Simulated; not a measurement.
Input (PBE0/def2-TZVP):

Input:
```yaml
crystal:
  periodic: [false, false, false]
  atoms:
    - {symbol: Ta, position_ang: [0.00016980, -0.00005921, -0.00003763]}
    - {symbol: O, position_ang: [1.58984122, -0.55440596, -0.35233883]}
    - {symbol: F, position_ang: [-0.60913645, -0.47060673, 1.72821100]}
    - {symbol: F, position_ang: [-0.80543297, 0.96389229, -1.41471571]}
basis:
  gaussian:
    orbitals: def2-TZVP
hamiltonian:
  xc: {name: PBE0}
magnetization: {spin_polarized: true, initial_magnetization: 1}
```

Output:

```
Functional definition: PBE0
integrals: 0.04 GiB planned
871 factors; their error is unknown
mean field: 0.56 GiB planned
mean field evaluation 1: about -9019.9524 eV, gradient 6.1e1 eV
mean field evaluation 2: about -8835.9027 eV, gradient 1.9e2 eV
mean field evaluation 4: about -9030.3665 eV, gradient 2.7e1 eV
mean field evaluation 8: about -9032.6601 eV, gradient 7.9e-2 eV
mean field evaluation 16: about -9032.6934 eV, gradient 3.9e-4 eV
mean field -9032.69336300 eV, -331.9453585107 hartree, gradient 1.5e-5 eV, S^2 0.755427; 0 other end points of the search recorded, 0 dependent functions left out
reference -9032.69340024 eV, -331.9453598793 hartree; 20, 19 occupied and 113, 114 virtual orbitals, 871 factors
Total energy: -9032.69340024 eV, -331.9453598793 hartree
```

The spin state was set by rule; other spins were not relaxed.
